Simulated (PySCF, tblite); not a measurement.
Write Cartesian coordinates for InChI=1S/C7H13OPS/c1-6-4-9(3,10)5-7(6)8-2/h4-5H2,1-3H3/t9-/m1/s1 as optimised with GFN2-xTB.

```
atom  x, y, z in Å
C1     2.5700   -1.6114    0.4222
O2     1.8768   -0.4319    0.7579
C3     0.7646   -0.1152    0.0252
C4     0.3014    1.1375   -0.0279
C5     0.9332    2.3123    0.6438
C6    -0.9469    1.3436   -0.8398
P7    -1.6535   -0.3549   -0.9969
C8    -2.5375   -0.6116    0.5902
S9    -2.6435   -0.8314   -2.5911
C10   -0.0115   -1.1662   -0.7235
H11    3.4692   -1.6075    1.0364
H12    1.9896   -2.5111    0.6505
H13    2.8547   -1.6256   -0.6343
H14    1.0972    3.1146   -0.0746
H15    1.8829    2.0206    1.0818
H16    0.2865    2.6968    1.4327
H17   -0.7248    1.7320   -1.8402
H18   -1.6520    2.0307   -0.3644
H19   -1.9063   -0.3392    1.4331
H20   -2.8310   -1.6587    0.6582
H21   -3.4374    0.0028    0.5798
H22    0.4340   -1.3989   -1.6966
H23   -0.1207   -2.1004   -0.1670
```

Orientation and origin are arbitrary. Atoms count from 1 in this order. Of the pairs four or more bonds apart, O2···H15 is among the closest relative to their van der Waals radii: 2.47 Å, 91 % of the sum of Bondi's values. The 5-membered ring C3–C4–C6–P7–C10 has internal angles of 92.9° to 117.1° (sum 533°, against 540° for a flat polygon); it is puckered, 0.14 Å rms from its mean plane, widest ring torsion 24°. The C–C distances run from 1.337 Å (C3=C4, drawn double) to 1.506 Å (C3–C10, drawn single), a spread of 0.169 Å. The C–O distances run from 1.369 Å (O2–C3, drawn single) to 1.409 Å (C1–O2, drawn single), a spread of 0.040 Å.

Bonds between heavy atoms (Å): C1–O2 1.409, O2–C3 1.369, C3=C4 1.337, C4–C5 1.494, C4–C6 1.503, C6–P7 1.846, P7–C8 1.835, P7=S9 1.936, P7–C10 1.852, C3–C10 1.506.

The geometry is computed with GFN2-xTB (gas phase).

Point group: C1 (no symmetry element, even within 0.4 Å). Its GFN2-xTB frequencies are all real (lowest 28 cm⁻¹). The numbers are those of one conformer (C1–O2–C3–C4 -159°, C3–C4–C6–P7 18°, C4–C6–P7–C8 81°, C6–P7–C10–C3 23°, O2–C3–C10–P7 161°). 2 starts were optimised and ended at 0.00 and 0.02 kcal/mol (GFN2-xTB); the lowest of these is shown.

Run time: one of the runs behind this, the PBE0/pcSseg-1 NMR shielding run (23 atoms in its input), took 2.9 min of wall time on one thread (processor not recorded).
